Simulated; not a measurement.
Sg, 106 electrons, occupied as [Rn] 5f13 6d4 7s2 7p1 (not the ground configuration). Method: scalar-relativistic Kohn-Sham, PBE, spin-polarised, spherical densities, point nucleus; open shells are filled with parallel spins first (spin-orbit coupling, left out, can overturn this in heavy ions); computed with a radial shooting solver on a logarithmic mesh with Libxc functionals.

Normalised radial functions P(r) = r R(r), r in bohr:

r,6p down
0.0006567,0.0023
0.0007769,0.0030
0.0009117,0.0039
0.001078,0.0050
0.001266,0.0064
0.001497,0.0082
0.001757,0.0105
0.002078,0.0135
0.002439,0.0172
0.002885,0.0221
0.003386,0.0279
0.004005,0.0356
0.0047,0.0446
0.00556,0.0562
0.006524,0.0696
0.007718,0.0862
0.009057,0.1045
0.01071,0.1259
0.01257,0.1478
0.01487,0.1707
0.01745,0.1902
0.02065,0.2048
0.02423,0.2086
0.02866,0.1966
0.03363,0.1650
0.03979,0.1069
0.04669,0.0280
0.05523,-0.0728
0.06481,-0.1714
0.07667,-0.2533
0.08998,-0.2829
0.1064,-0.2379
0.1249,-0.1150
0.1478,0.0754
0.1734,0.2612
0.2051,0.3810
0.2407,0.3564
0.2847,0.1634
0.3341,-0.1282
0.3953,-0.4238
0.4638,-0.5607
0.5487,-0.4604
0.6439,-0.1429
0.7617,0.3111
0.8939,0.7133
1.057,0.9789
1.241,1.0353
1.468,0.9157
1.723,0.7042
2.038,0.4638
2.391,0.2726
2.829,0.1346
3.319,0.0589
3.927,0.0206
4.608,0.0062
5.451,0.0014
6.397,0.0003
7.567,0.0000
8.88,0.0000
10.5,0.0000
12.33,0.0000
14.58,0.0000

6p down: eigenvalue -44.771 eV, 4 radial nodes at r = 0.0490, 0.139, 0.313, 0.680 bohr, <r> = 1.34 bohr, 90 % of the charge inside 1.92 bohr.

Timing: the calculation behind this took 0.42 s (wall time) on one thread (processor not recorded).
